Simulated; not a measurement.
Reactions of `O[SiH](F)[SiH2]I`.

Calculated with an electronic-structure code (gas phase, PBE0-D4/def2-TZVP geometries, no zero-point term in ΔE). CBS: MP2 limit from def2 TZ/QZ plus the TZ coupled-cluster correction, frozen cores. This one scheme is used for every species. DFT in def2-TZVPP. def2 core potentials past Kr. For Br, Ge, I outer-core shells are correlated without core-valence functions, which leaves a few kJ/mol of doubt a bond. Scalar relativity is left out up to krypton. One conformer a species, not always the lowest.

| reaction | CCSD(T)/CBS(def2) (kcal/mol) |
| --- | --- |
| `O[SiH](F)[SiH2]I` + H₂O → `O[SiH2][SiH](O)F` + HI | 4.1 |
| `O[SiH](F)[SiH2]I` + `C[SiH2]O` → `C[Si@H](O)[Si@H](O)F` + `[SiH3]I` | 3.1 |
| `O[SiH](F)[SiH2]I` + `C[SiH2]O` → `O[SiH2]C[SiH](O)F` + `[SiH3]I` | -8.7 |
| `O[SiH](F)[SiH2]I` + `C[SiH3]` → `C[SiH2][SiH](O)F` + `[SiH3]I` | ? |
| `O[SiH](F)[SiH2]I` + HBr → `O[SiH](F)[SiH2]Br` + HI | -0.3 |
| `O[SiH](F)[SiH2]I` + CH₃SH → `CS[SiH2]I` + `O[SiH2]F` | ? |
| `O[SiH](F)[SiH2]I` + `[OH][GeH3]` → `O[SiH](F)[O][GeH3]` + `[SiH3]I` | -35.2 |
| `O[SiH](F)[SiH2]I` + `CCCS` → `CC[SiH2]I` + `O[SiH](F)CS` | -10.4 |

Task: Fill in the missing values. (Best estimate.)

Result: the program gave: `O[SiH](F)[SiH2]I` + `C[SiH3]` → `C[SiH2][SiH](O)F` + `[SiH3]I`: +2.1 kcal/mol; `O[SiH](F)[SiH2]I` + CH₃SH → `CS[SiH2]I` + `O[SiH2]F`: -16.8 kcal/mol.

Largest T1 diagnostic: 0.012, for `O[SiH2][SiH](O)F`.

Wall times of runs on species here (2 to 13 atoms): PBE0-D4/def2-TZVPP single point (20 runs), 0.2 to 9 s each on 2 to 4 threads, plus one NVIDIA H100 GPU for one of the runs; PBE0-D4/def2-TZVP vibrational analysis (16 runs), 0.8 s to 6.1 min each on 2 to 4 threads, plus one NVIDIA H100 GPU for one of the runs. They ran on various AMD EPYC, Arm Neoverse and Intel Xeon processors (where recorded). Some hosts and some GPUs were shared, and the program was a development build.
